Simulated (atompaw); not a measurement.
## Er PAW (atompaw): all-electron and pseudo phase curves

```
Element                 : erbium
Generator               : atompaw 4.2.0.5
Type                    : PAW
Functional              : PBE
Relativity              : scalar-relativistic
Frozen core             : [Kr] 4d10 4f11
Valence charge          : 11
Reference configuration : 5s2 5p6 5d1 6s1.75 6p0.25
Partial waves           : 5s (bound): rc 2.20 bohr; 6s (bound): rc 2.95 bohr; 5p (bound): rc 1.95 bohr; 6p (bound): rc 2.95 bohr; 5d (bound): rc 2.95 bohr; 5d channel at 3.35 Ry: rc 2.95 bohr
Local potential         : bessel scheme, radius 2.95 bohr
Core correction         : smooth core density matched at 2.25 bohr
Augmentation charge     : sinc compensation charge, radius 2.85 bohr; PAW radius 2.95 bohr; waves and projectors: custom rrkj gramschmidtortho
```

The phase is arctan(r·u′/u) with u = r·R(r), unwrapped; energies in Ry, scanned from -6 to 5 Ry. A pole is an energy at which the radial function vanishes at the test radius. The pseudo phase is shifted by a multiple of π to meet the all-electron one at the reference energy, and phase errors are pseudo minus all-electron; the curves can meet again beyond the range given. Levels narrower than the energy grid can be missing from the lists of poles.

Question: For each channel, where are the poles, and over which energies does the pseudopotential scatter like the atom?

Answer:

```tsv
channel	radius (bohr)	reference energy (Ry)	poles, all-electron	poles, pseudo	unbroken range about the reference energy with phases within 0.05 rad	phase error 1 Ry above the reference energy (rad)
s	2.96	-0.34	-4.12, 1.89	-4.12, 1.79	below 3.5	-0.006
p	2.96	-0.11	-2.12, 3.21	-2.12, 3.00	below 4.5	-0.022
d	2.96	-0.17	0.45	0.48	below 2.1	+0.015
```

Phases in the s channel:

```json
{"E (Ry)": "-6.00", "all-electron": "1.419", "pseudo": "1.419"}
{"E (Ry)": "-5.52", "all-electron": "1.411", "pseudo": "1.410"}
{"E (Ry)": "-5.04", "all-electron": "1.399", "pseudo": "1.398"}
{"E (Ry)": "-4.56", "all-electron": "1.378", "pseudo": "1.377"}
{"E (Ry)": "-4.08", "all-electron": "-1.666", "pseudo": "-1.666"}
{"E (Ry)": "-3.60", "all-electron": "-1.758", "pseudo": "-1.759"}
{"E (Ry)": "-3.12", "all-electron": "-1.784", "pseudo": "-1.785"}
{"E (Ry)": "-2.64", "all-electron": "-1.812", "pseudo": "-1.813"}
{"E (Ry)": "-2.16", "all-electron": "-1.851", "pseudo": "-1.852"}
{"E (Ry)": "-1.68", "all-electron": "-1.910", "pseudo": "-1.911"}
{"E (Ry)": "-1.20", "all-electron": "-2.017", "pseudo": "-2.018"}
{"E (Ry)": "-0.72", "all-electron": "-2.268", "pseudo": "-2.269"}
{"E (Ry)": "-0.24", "all-electron": "-3.103", "pseudo": "-3.103"}
{"E (Ry)": "0.24", "all-electron": "-4.150", "pseudo": "-4.155"}
{"E (Ry)": "0.72", "all-electron": "-4.481", "pseudo": "-4.487"}
{"E (Ry)": "1.20", "all-electron": "-4.613", "pseudo": "-4.621"}
{"E (Ry)": "1.68", "all-electron": "-4.688", "pseudo": "-4.698"}
{"E (Ry)": "2.16", "all-electron": "-4.741", "pseudo": "-4.754"}
{"E (Ry)": "2.64", "all-electron": "-4.786", "pseudo": "-4.806"}
{"E (Ry)": "3.12", "all-electron": "-4.832", "pseudo": "-4.865"}
{"E (Ry)": "3.60", "all-electron": "-4.889", "pseudo": "-4.948"}
{"E (Ry)": "4.08", "all-electron": "-4.975", "pseudo": "-5.109"}
{"E (Ry)": "4.56", "all-electron": "-5.143", "pseudo": "-5.603"}
```

The atompaw run behind this took 38 s of wall time on one thread (processor not recorded).
